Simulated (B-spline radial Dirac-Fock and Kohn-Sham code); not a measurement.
What relativity does to the binding energies of Cm¹⁵⁺

System: Cm¹⁵⁺, configuration 1s2 2s2 2p6 3s2 3p6 3d10 4s2 4p6 4d10 4f14 5s2 5p6 5d10 5f1 6s2.

Both columns are ΔSCF binding energies of the configuration average from a B-spline atomic structure program: non-relativistic Hartree-Fock with a point nucleus, and Dirac-Fock with a finite nucleus and the Coulomb interaction alone, averaged over the two j levels with weights 2j+1.

```
shell  Hartree-Fock (eV)  Dirac-Fock (eV)  shift (eV)  shift (%)
   1s           110662.0         129381.0   +18719.03     +16.92
   2s            19742.3          24949.1    +5206.76     +26.37
   2p            19110.6          20911.6    +1801.02      +9.42
   3s             5318.9           6667.7    +1348.78     +25.36
   3p             5008.0           5526.6     +518.67     +10.36
   3d             4433.5           4401.7      -31.84      -0.72
   4s             1616.5           1990.3     +373.77     +23.12
   4p             1469.5           1607.2     +137.70      +9.37
   4d             1197.3           1184.5      -12.82      -1.07
   4f              817.1            771.0      -46.08      -5.64
   5s              575.5            673.1      +97.56     +16.95
   5p              512.6            544.8      +32.22      +6.29
   5d              399.8            393.7       -6.06      -1.52
   5f              271.9            261.3      -10.61      -3.90
   6s              259.7            290.1      +30.38     +11.70
```

Relativity binds 1s, 2s, 2p, 3s, 3p, 4s, 4p, 5s, 5p, 6s more strongly, among those listed most of all 2s in relative terms, and 3d, 4d, 4f, 5d, 5f more weakly, because the contracted s and p shells screen the nucleus better.

Values without a named source are computed, but for edge energies of neutral atoms, which are taken from tables.
